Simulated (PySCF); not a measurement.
# Curvature of the energy in the electron number along the halogens, charge +2

Calculated with PySCF 2.14, in def2-SVP, non-relativistic, def2-SVP with the def2 core potential (28 electrons), ECP, def2-SVP with the def2 core potential (60 electrons), ECP: one orbital is emptied in steps, and each cell gives the departure of E from the straight line at half an electron, in eV (from a cubic fit). The exact functional gives zero.

```tsv
species	orbital	LDA	PBE	r2SCAN	PBE0	BHandHLYP	LC-wPBE	wB97X	UHF
F²⁺	2p alpha	-2.92	-2.83	-2.54	-2.03	-1.24	-1.45	-1.41	0.37
Cl²⁺	3p alpha	-1.64	-1.60	-1.45	-1.15	-0.73	-0.42	-0.50	0.18
Br²⁺	4p alpha	-1.45	-1.41	-1.32	-1.02	-0.66	-0.30	-0.37	0.14
I²⁺	5p alpha	-1.24	-1.21	-1.12	-0.87	-0.57	-0.18	-0.26	0.11
At²⁺	6p alpha	-1.17	-1.14	-1.06	-0.83	-0.55	-0.14	-0.23	0.10
```

How does the mean departure depend on the functional?

LDA -1.69 eV; PBE -1.64 eV; r2SCAN -1.50 eV; PBE0 -1.18 eV; BHandHLYP -0.75 eV; LC-wPBE -0.50 eV; wB97X -0.55 eV; UHF 0.18 eV. Semilocal functionals are convex (delocalisation error), Hartree-Fock is concave or straight, and exact exchange removes curvature roughly in proportion to its share, so among the functionals the range-separated hybrids usually come closest to zero.

No spin-orbit coupling is included.

Timing: 40 timed runs behind this took 0.03 to 6.2 s of wall time each (median 0.88 s), on one thread of various Arm Neoverse and Intel Xeon processors. The hosts were shared, so the times are rough.
